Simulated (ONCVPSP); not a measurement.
**chromium: ONCV pseudisation with PW91, scalar-relativistic reference atom.**

The input file (ONCVPSP 4.0.1):

```
# ATOM AND REFERENCE CONFIGURATION
# atsym  z   nc   nv     iexc    psfile
  Cr 24.00    5    3  -109134      upf
#
#   n    l    f
    1    0    2.00
    2    0    2.00
    2    1    6.00
    3    0    2.00
    3    1    6.00
    3    2    5.00
    4    0    0.50
    4    1    0.50
#
# PSEUDOPOTENTIAL AND OPTIMIZATION
# lmax
    2
#
#   l,   rc,      ep,       ncon, nbas, qcut
    0    2.45    0.00    4    8    2.20
    1    2.70    0.00    5    9    3.10
    2    1.35    0.00    4    9   10.90
#
# LOCAL POTENTIAL
# lloc, lpopt,  rc(5),   dvloc0
    4    5    1.35    0.00
#
# VANDERBILT-KLEINMAN-BYLANDER PROJECTORs
# l, nproj, debl
    0    2    0.90
    1    3    1.10
    2    2    3.90
#
# MODEL CORE CHARGE
# icmod, fcfact, rcfact
    0    0.00    0.00
#
# LOG DERIVATIVE ANALYSIS
# epsh1, epsh2, depsh
   -2.00    5.00    0.02
#
# OUTPUT GRID
# rlmax, drl
    6.00    0.01
#
# TEST CONFIGURATIONS
# ncnf
    4
# nvcnf
#   n    l    f
    3
    3    2    5.00
    4    0    1.00
    4    1    0.00
#
    3
    3    2    5.00
    4    0    0.00
    4    1    0.00
#
    3
    3    2    4.00
    4    0    0.00
    4    1    0.00
#
    3
    3    2    3.00
    4    0    0.00
    4    1    0.00
#
```

Command:

```bash
oncvpsp.x < Cr.dat > Cr.out
```

Resulting log (shortened: citation, most of the input echo, consistency checks and plot data are left out):

```
ONCVPSP  (Optimized Norm-Conservinng Vanderbilt PSeudopotential)
scalar-relativistic version 4.0.1

#   n    l    f        energy (Ha)
    1    0    2.00    -2.1620299E+02
    2    0    2.00    -2.4546940E+01
    2    1    6.00    -2.0641194E+01
    3    0    2.00    -2.7454889E+00
    3    1    6.00    -1.6982029E+00
    3    2    5.00    -1.3522682E-01
    4    0    0.50    -1.6733079E-01
    4    1    0.50    -5.1465429E-02

Reference configufation results
  iterations    39
  all-electron total energy (Ha)   -1.05077171D+03

Begin loop to  construct optimized pseudo wave functions
and semi-local pseudopoentials for all angular momenta

   Wellstate for l =  0  n =  5
     eigenvalue =   0.7327
     asymptotic potential =   1.2327
     half-point radius =  4.3909

Calculating optimized projector #   1

 for l=   0

    Fraction of norm inside rc  0.258696
    Optimizing pswf for qcut=   2.20 a_B^-1,  ecut=   2.42 Ha
    Residual kinetic energy error=  3.18D-03 Ha

    Energy error per electron        Cutoff
         Ha          eV             Ha
         0.01000     0.27211        1.60
         0.00100     0.02721        5.06
         0.00010     0.00272       23.86
         0.00001     0.00027       29.21

Calculating optimized projector #   2

 for l=   0

    Fraction of norm inside rc  0.265464
    Optimizing pswf for qcut=   2.20 a_B^-1,  ecut=   2.42 Ha
    Residual kinetic energy error=  4.17D-02 Ha

    Energy error per electron        Cutoff
         Ha          eV             Ha
         0.01000     0.27211        3.15
         0.00100     0.02721        9.90
         0.00010     0.00272       33.84
         0.00001     0.00027       41.94

   Wellstate for l =  1  n =  5
     eigenvalue =   1.0485
     asymptotic potential =   1.5485
     half-point radius =  4.2149

   Wellstate for l =  1  n =  6
     eigenvalue =   2.1485
     asymptotic potential =   2.6485
     half-point radius =  4.4936

Calculating optimized projector #   1

 for l=   1

    Fraction of norm inside rc  0.111462
    Optimizing pswf for qcut=   3.10 a_B^-1,  ecut=   4.81 Ha
    Residual kinetic energy error=  2.48D-05 Ha

    Energy error per electron        Cutoff
         Ha          eV             Ha
         0.01000     0.27211        0.47
         0.00100     0.02721        1.01
         0.00010     0.00272        3.29
         0.00001     0.00027       20.48

Calculating optimized projector #   2

 for l=   1

    Fraction of norm inside rc  0.332159
    Optimizing pswf for qcut=   3.10 a_B^-1,  ecut=   4.81 Ha
    Residual kinetic energy error=  1.41D-02 Ha

    Energy error per electron        Cutoff
         Ha          eV             Ha
         0.01000     0.27211        7.00
         0.00100     0.02721       40.05
         0.00010     0.00272       46.45
         0.00001     0.00027       51.53

Calculating optimized projector #   3

 for l=   1

    Fraction of norm inside rc  0.191709
    Optimizing pswf for qcut=   3.10 a_B^-1,  ecut=   4.81 Ha
    Residual kinetic energy error=  3.09D-02 Ha

    Energy error per electron        Cutoff
         Ha          eV             Ha
         0.01000     0.27211       10.58
         0.00100     0.02721       52.49
         0.00010     0.00272       59.39
         0.00001     0.00027       65.19

   Wellstate for l =  2  n =  5
     eigenvalue =   3.7648
     asymptotic potential =   4.2648
     half-point radius =  2.6020

Calculating optimized projector #   1

 for l=   2

    Fraction of norm inside rc  0.562325
    Optimizing pswf for qcut=  10.89 a_B^-1,  ecut=  59.30 Ha
    Residual kinetic energy error=  1.10D-05 Ha

    Energy error per electron        Cutoff
         Ha          eV             Ha
         0.01000     0.27211       38.46
         0.00100     0.02721       46.59
         0.00010     0.00272       52.89
         0.00001     0.00027       60.63

Calculating optimized projector #   2

 for l=   2

    Fraction of norm inside rc  0.119389
    Optimizing pswf for qcut=  10.89 a_B^-1,  ecut=  59.30 Ha
    Residual kinetic energy error=  1.05D-04 Ha

    Energy error per electron        Cutoff
         Ha          eV             Ha
         0.01000     0.27211       43.33
         0.00100     0.02721       51.95
         0.00010     0.00272       59.88
         0.00001     0.00027      181.53

Construct Vanderbilt / Kleinmman-Bylander projectors

B matrix Hermiticity error, ll=   0
   1   2    3.1761E-05

  Orthonormal projector coefficients  4.9848E+00  6.2338E-01

B matrix Hermiticity error, ll=   1
   1   2    2.6414E-05
   1   3   -4.2132E-05
   2   3    6.1214E-05

  Orthonormal projector coefficients -1.9848E+01  3.9024E+00  6.1129E-01

B matrix Hermiticity error, ll=   2
   1   2   -2.7450E-04

  Orthonormal projector coefficients -9.9983E+00 -2.6196E+00

Pseudoatom total energy   -9.599184

Diagnostic tests using Vanderbilt-Kleinman-Bylander pseudopotentials
  1 or more projectors used as specified by nproj input data

   l    rcore       rmatch      e in        delta e   norm test  slope test

   0   2.4548057   2.5293389  -0.1673308  -0.0000004   0.9999837   0.9999821
   0   2.4548057   2.5293389   0.7326692   0.0000009   1.0000697   1.0000697

   1   2.7013746   2.7833942  -0.0514654   0.0000002   1.0000088   1.0000070
   1   2.7013746   2.7833942   1.0485346   0.0000004   1.0000987   1.0000987
   1   2.7013746   2.7833942   2.1485346   0.0000167   1.0001088   1.0001088

   2   1.3577413   1.3989653  -0.1352268   0.0000010   1.0000570   1.0000567
   2   1.3577413   1.3989653   3.7647732   0.0001098   1.0001677   1.0001677

 Testing for bound ghosts
   n   l    E NL Schr. Eq   E Basis Diag.   E Cutoff

   1   0       -0.167331       -0.161066     43.18

       1                       -1.055180     68.15  WARNING - GHOST(-)
   2   1       -0.051465       -0.032203     68.15

   3   2       -0.135226       -0.118967    240.17

 Testing for highly-localized positive-energy ghosts
       l    <radius>/rc     E Basis Diag.   E Cutoff

       0        0.221125       -0.066723     43.18  WARNING - GHOST(+)

       1        0.953823        7.095380     68.15  WARNING - GHOST(+)

       1        0.948798       19.175767     68.15  WARNING - GHOST(+)

       1        0.266790       29.488232     68.15  WARNING - GHOST(+)

Test configuration 0

   n   l     f        eae           eps        diff
   1   0  2.0000 -216.20299400
   2   0  2.0000  -24.54693997
   2   1  6.0000  -20.64119382
   3   0  2.0000   -2.74548893
   3   1  6.0000   -1.69820291
   3   2  5.0000   -0.13522682   -0.13522577    1.05D-06
   4   0  0.5000   -0.16733079   -0.16733118   -3.92D-07
   4   1  0.5000   -0.05146543   -0.05146519    2.38D-07

    Total energies and differences
      AE_ref= -1.05077171D+03  AE_tst= -1.05077171D+03  dif=  0.00D+00
      PS_ref= -9.59918374D+00  PS_tst= -9.59918374D+00  dif= -6.57D-14
      PSP excitation error=  6.57D-14

Test configuration 1

   n   l     f        eae           eps        diff
   1   0  2.0000 -216.17616853
   2   0  2.0000  -24.52253141
   2   1  6.0000  -20.61660215
   3   0  2.0000   -2.71880111
   3   1  6.0000   -1.67118474
   3   2  5.0000   -0.10913239   -0.10933353   -2.01D-04
   4   0  1.0000   -0.14878377   -0.14885697   -7.32D-05

    Total energies and differences
      AE_ref= -1.05077171D+03  AE_tst= -1.05082835D+03  dif= -5.66D-02
      PS_ref= -9.59918374D+00  PS_tst= -9.65585926D+00  dif= -5.67D-02
      PSP excitation error=  3.41D-05

Test configuration 2

   n   l     f        eae           eps        diff
   1   0  2.0000 -216.43534616
   2   0  2.0000  -24.77179456
   2   1  6.0000  -20.86673682
   3   0  2.0000   -2.97617355
   3   1  6.0000   -1.93002704
   3   2  5.0000   -0.36515727   -0.36269705    2.46D-03

    Total energies and differences
      AE_ref= -1.05077171D+03  AE_tst= -1.05057346D+03  dif=  1.98D-01
      PS_ref= -9.59918374D+00  PS_tst= -9.40113514D+00  dif=  1.98D-01
      PSP excitation error=  2.01D-04

Test configuration 3

psatom: WARNING lschvkbb convergence error n,l,iter=   1   0  26
ea(ii),et,emin,emax -3.693454E-01 -3.820518E-01 -3.820518E-01 -3.820518E-01
run_config: WARNING for fully non-local PS atom, stg. 1
 WARNING no output for configuration 4

Test configuration 4

psatom: WARNING lschvkbb convergence error n,l,iter=   3   2   3
ea(ii),et,emin,emax -1.352258E-01 -1.487483E-01 -1.487483E-01 -1.487483E-01
run_config: WARNING for fully non-local PS atom, stg. 1
 WARNING no output for configuration 5
```

Note: ghosts flagged at negative energy: p at -28.7 eV, s at -1.82 eV; GHOST(+) flagged for p at 193.1 eV, p at 521.8 eV. A true bound ghost makes a file unfit for plane-wave use.

The run took about 4.1 s on one core of a shared server CPU.
